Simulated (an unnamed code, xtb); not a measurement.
**CFSSe−: 3 structures ranked**

3 gas-phase structures of CFSSe−, found in a search over its isomers (lower ones may exist). Each was relaxed with GFN2-xTB:

A. a singlet given by its coordinates
B. `FC(=S)[Se-]`, a singlet
C. `F[C-]1S[Se]1`, a singlet

A (Å):

```
atom    x (Å)    y (Å)    z (Å)
   C   0.3234   0.6870   0.5467
   F  -1.4946  -2.0880  -1.2823
   S   0.2282   1.9136   1.5471
  Se  -0.0879  -0.6421  -0.4285
```

Close contacts (Å): C1–S3 1.59, C1–Se4 1.70, F2–Se4 2.19.

Q: Which do you expect lowest at r2SCAN-D4/def2-SVPD, and how would the others follow?

A: Calculated order at r2SCAN-D4/def2-SVPD: B (0.0), A (15.8), C (60.0) kcal/mol.

Energies above the lowest of each column, in kcal/mol; the last columns are at BLYP-D3(BJ)/def2-SVPD geometries and were run for some of them only (a dash: not run or not comparable):

| structure | GFN2-xTB | HF/STO-3G | r2SCAN-D4/def2-SVPD | BLYP-D3(BJ)/def2-SVPD | CCSD(T)/def2-SVPD + ΔMP2/def2-TZVPPD |
| --- | --- | --- | --- | --- | --- |
| B | 0.0 | 0.0 | 0.0 | 0.0 | 0.0 |
| A | 20.8 | 146.1 | 15.8 | 7.2 | 15.4 |
| C | 33.9 | 44.1 | 60.0 | – | – |

Every level run on B puts it lowest or level with the lowest. Some further structures that were screened fall inside this span and aren't listed. Frequencies (BLYP-D3(BJ)/def2-SVPD) were run for A, B alone. Large T1 diagnostics make some coupled-cluster values less sure. ΔMP2 is the change of the MP2 energy from the smaller to the larger basis.

Programs: unnamed code, xtb 6.7.1.

Wall-clock times with 4 atoms in the input: unnamed code (14 runs), 0.16 to 26 s each. They ran on 2 threads of Arm Neoverse V1. The times give a sense of scale. The hosts were shared, and the unnamed code was a development build.
